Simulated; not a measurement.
Values are calculated unless marked as measured or tabulated.
U+, configuration [Rn] 5f3.5 7s1.5 (fractional occupations, a model configuration). Code: a radial shooting solver on a logarithmic mesh with Libxc functionals. Model: Dirac Kohn-Sham, BLYP, spin-unpolarised, spherical densities, finite nucleus; open shells are shared between the two j in proportion to 2j + 1; Fermi nuclear charge, rms radius 5.8571 fm.

X-ray form factor f0, the Fourier transform of the density (f0(0) = 91):

sin(theta)/lambda (1/angstrom),f0 (electrons)
0.05,89.589
0.1,86.081
0.15,81.711
0.2,77.190
0.25,72.795
0.3,68.664
0.4,61.411
0.5,55.381
0.6,50.238
0.8,41.863
1,35.456
1.25,29.264
1.5,24.361
2,17.733

Timing: the calculation behind this needed 0.27 s of wall time on one thread (processor not recorded).
